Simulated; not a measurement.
C₂₂⁻. Charge -1, multiplicity 2. Geometry PBE-D4/def2-SVP; atoms count from 1.

```
atom   x (Å)   y (Å)   z (Å)
  C1  -1.400  -1.520  -2.441
  C2   0.290  -2.451   1.499
  C3   1.180  -2.240   2.608
  C4  -0.705  -3.275  -0.509
  C5  -0.257  -1.156   1.041
  C6  -0.029   1.276   0.984
  C7  -1.128   0.939  -3.358
  C8   0.227   2.607  -0.905
  C9   1.657  -1.110   2.936
 C10  -1.244  -0.125  -2.402
 C11  -1.120  -2.117  -1.168
 C12   0.028   2.993  -2.261
 C13  -0.897  -1.014  -0.226
 C14  -0.639   2.070  -2.938
 C15  -0.142  -3.465   0.622
 C16   1.845   1.511   2.255
 C17   1.055   2.231   1.321
 C18   0.176   0.049   1.632
 C19   1.346   0.208   2.510
 C20   1.110   3.014   0.150
 C21  -0.413   1.370  -0.378
 C22  -0.939   0.206  -0.971
```

Single mean-field runs in def2-TZVP are fitted with def2-universal-jkfit. The charge -1 doublet is spin-contaminated (final ⟨S²⟩ up to 1.79, 0.75 for a pure state). The structure comes from a short search, and lower isomers may exist.

Problem. Estimate the Mulliken populations from the PBE0/def2-TZVP orbitals of the program.

Solution. 
| atom | charge (e) | spin (α − β) |
| --- | --- | --- |
| C1 | -0.08 | 1.07 |
| C2 | 0.06 | 0.00 |
| C3 | -0.19 | -0.02 |
| C4 | -0.05 | -0.08 |
| C5 | 0.00 | 0.02 |
| C6 | 0.05 | 0.02 |
| C7 | -0.32 | 0.05 |
| C8 | -0.01 | -0.05 |
| C9 | -0.07 | 0.03 |
| C10 | -0.03 | -0.12 |
| C11 | -0.01 | -0.03 |
| C12 | -0.39 | 0.03 |
| C13 | 0.08 | 0.06 |
| C14 | 0.18 | -0.04 |
| C15 | -0.16 | 0.11 |
| C16 | -0.11 | -0.98 |
| C17 | -0.05 | 0.02 |
| C18 | 0.06 | -0.10 |
| C19 | -0.03 | 0.07 |
| C20 | -0.03 | 0.86 |
| C21 | 0.03 | 0.04 |
| C22 | 0.07 | 0.06 |
Mulliken values depend strongly on the basis.

Problem. Where does the spin sit?

Solution. Summed by element: C 1.00, of 1 unpaired in all. Largest on single atoms: C1 1.07, C16 -0.98, C20 0.86.

Problem. And the Mayer bond orders between heavy atoms (over 0.3)?

Solution. C1–C10 1.51 (1.40 Å); C1–C11 1.18 (1.43 Å); C2–C3 1.13 (1.44 Å); C2–C5 1.20 (1.48 Å); C2–C15 1.29 (1.41 Å); C3–C9 2.41 (1.27 Å); C4–C11 1.29 (1.40 Å); C4–C15 2.25 (1.28 Å); C5–C13 1.21 (1.43 Å); C5–C18 1.21 (1.41 Å); C6–C17 1.04 (1.48 Å); C6–C18 1.27 (1.40 Å); C6–C21 1.21 (1.42 Å); C7–C10 1.06 (1.43 Å); C7–C14 1.73 (1.30 Å); C8–C12 1.14 (1.42 Å); C8–C20 1.36 (1.43 Å); C8–C21 1.09 (1.49 Å); C9–C19 1.16 (1.42 Å); C10–C22 1.09 (1.50 Å); C11–C13 1.16 (1.47 Å); C12–C14 1.41 (1.32 Å); C13–C22 1.20 (1.43 Å); C16–C17 1.32 (1.42 Å); C16–C19 1.40 (1.42 Å); C17–C20 1.34 (1.41 Å); C18–C19 1.10 (1.47 Å); C21–C22 1.21 (1.41 Å).
